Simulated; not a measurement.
Pd+, configuration [Ar] 3d10 4s1.5 4p6 4d9 5p0.5 (fractional occupations, a model configuration). Calculated with a radial shooting solver on a logarithmic mesh with Libxc functionals: Dirac Kohn-Sham, PBE, spin-unpolarised, spherical densities, finite nucleus; open shells are shared between the two j in proportion to 2j + 1; Fermi nuclear charge, rms radius 4.5318 fm.

X-ray form factor f0, the Fourier transform of the density (f0(0) = 45):

sin(theta)/lambda (1/angstrom),f0 (electrons)
0.05,44.271
0.1,42.370
0.15,39.814
0.2,36.996
0.25,34.174
0.3,31.518
0.4,27.022
0.5,23.670
0.6,21.207
0.8,17.710
1,14.888
1.25,11.764
1.5,9.288
2,6.464

Time and hardware: the run behind this took 0.12 s (wall time) on one thread (processor not recorded).
